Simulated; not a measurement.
Values are calculated unless marked as measured or tabulated.
Ionisation ladder of europium, from Eu44+ to Eu62+. Each ion is in the ground configuration listed by NIST, and IE = E(next ion) - E(this ion), with E = 0 for the bare nucleus. Code: a radial shooting solver on a logarithmic mesh with Libxc functionals. Model: scalar-relativistic Kohn-Sham, BLYP, spin-polarised, spherical densities, finite nucleus; open shells are filled with parallel spins first (spin-orbit coupling, left out, can overturn this in heavy ions); Fermi nuclear charge, rms radius 5.1115 fm.

species  configuration  E (hartree)  IE, Delta-SCF (eV)  IE, NIST (eV)    kind  error (eV)
Eu44+         [Ar] 3d1   -9162.7678              3491.9           3510  theory       -18.1
Eu45+             [Ar]   -9034.4424              3876.8           3823  theory       +53.8
Eu46+     [Ne] 3s2 3p5   -8891.9740              3974.9           3921  theory       +53.9
Eu47+     [Ne] 3s2 3p4   -8745.8976              4071.9           4031  theory       +40.9
Eu48+     [Ne] 3s2 3p3   -8596.2569              4200.2           4131  theory       +69.2
Eu49+     [Ne] 3s2 3p2   -8441.9016              4301.4           4400  theory       -98.6
Eu50+     [Ne] 3s2 3p1   -8283.8265              4401.1           4513  theory      -111.9
Eu51+         [Ne] 3s2   -8122.0893              4743.4           4729  theory       +14.4
Eu52+         [Ne] 3s1   -7947.7724              4852.8           4838  theory       +14.8
Eu53+             [Ne]   -7769.4360             11095.9          10880  theory      +215.9
Eu54+     [He] 2s2 2p5   -7361.6694             11367.9          11153  theory      +214.9
Eu55+     [He] 2s2 2p4   -6943.9079             11635.4          11457  theory      +178.4
Eu56+     [He] 2s2 2p3   -6516.3162             11998.6          11739  theory      +259.6
Eu57+     [He] 2s2 2p2   -6075.3756             12280.3          12718  theory      -437.7
Eu58+     [He] 2s2 2p1   -5624.0839             12556.8          13050  theory      -493.2
Eu59+         [He] 2s2   -5162.6287             13491.8          13462  theory       +29.8
Eu60+         [He] 2s1   -4666.8149             13765.9        13738.6  theory       +27.4
Eu61+             [He]   -4160.9259               56031        55865.9  theory      +165.1
Eu62+              1s1   -2101.8241               57194        57120.6  theory       +72.9

Reference values: NIST Atomic Spectra Database (exp. = measured, semi-emp. = semi-empirical, theory = theoretical value adopted there). The ionisation energy per charge of the ion left behind rises most, in proportion, at Eu61+ ([He]), from 225.67 to 903.73 eV. Open shells are spherical and high-spin; term and fine-structure splittings are not resolved. Spin-orbit splitting is averaged out at the scalar-relativistic level.

Time and hardware: 19 timed runs behind this took 0.02 to 0.11 s of wall time each (median 0.08 s), on one thread (processor not recorded).
